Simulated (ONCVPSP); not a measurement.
Cutoff test, actinium (Ac), ONCV

ONCVPSP 4.0.1 input, shortened (lines: element, Z, core and valence counts, functional; n l f; lmax; l rc ep ncon nbas qcut; lloc lpopt rc5 dvloc0; l nproj debl; icmod fcfact rcfact), LDA (Perdew-Wang 92), non-relativistic:

```
  Ac 89.00   13    4  -001012      upf
    1    0    2.00
    2    0    2.00
    2    1    6.00
    3    0    2.00
    3    1    6.00
    3    2   10.00
    4    0    2.00
    4    1    6.00
    4    2   10.00
    4    3   14.00
    5    0    2.00
    5    1    6.00
    5    2   10.00
    6    0    2.00
    6    1    6.00
    6    2    1.00
    7    0    2.00
    3
    0    2.35    0.00    5   10    4.10
    1    3.05    0.00    4    7    3.80
    2    3.55    0.00    4    9    4.30
    3    2.35    0.33    5    9    5.20
    3    5    2.35    0.00
    0    2    3.50
    1    2    0.80
    2    1    2.90
    3    0    2.90
    3    3.50    1.80
```

In the f channel the program set the typed energies aside and used -0.208 Ha.

For each optimised wave give the share of its norm inside rc, the residual kinetic energy above qcut (Ha) and the cutoffs (Ha) for errors of 10, 1, 0.1 and 0.01 mHa per electron.

| wave | norm inside rc | residual KE | 10 mHa | 1 mHa | 0.1 mHa | 0.01 mHa |
| --- | --- | --- | --- | --- | --- | --- |
| 6s | 0.842 | 6.4e-04 | 6.1 | 8.0 | 35.2 | 53.9 |
| 7s | 0.050 | 1.9e-04 | 4.8 | 7.0 | 9.8 | 23.4 |
| 6p | 0.923 | 9.0e-06 | 2.7 | 3.5 | 4.3 | 7.5 |
| p projector 2 | 0.124 | 3.9e-05 | 2.4 | 3.6 | 6.3 | 12.1 |
| 6d | 0.687 | 9.5e-10 | 3.1 | 4.3 | 5.4 | 6.4 |
| f projector 1 | 0.871 | 3.4e-02 | 24.4 | 56.8 | 63.5 | 74.0 |

The occupied waves need 8.0 Ha and 35 Ha for 1 and 0.1 mHa. The cutoffs count occupied waves only; projector 1 of the f channel, the hardest unoccupied one, needs 57 Ha at the loose tolerance. Note: no bound ghost flagged; GHOST(+) flagged for p at 9.2 eV, d at 81.8 eV. 4 of 4 tests not solved or not reliable.

Cost: the ONCVPSP run behind this took 4.5 s of wall time on one thread (processor not recorded).
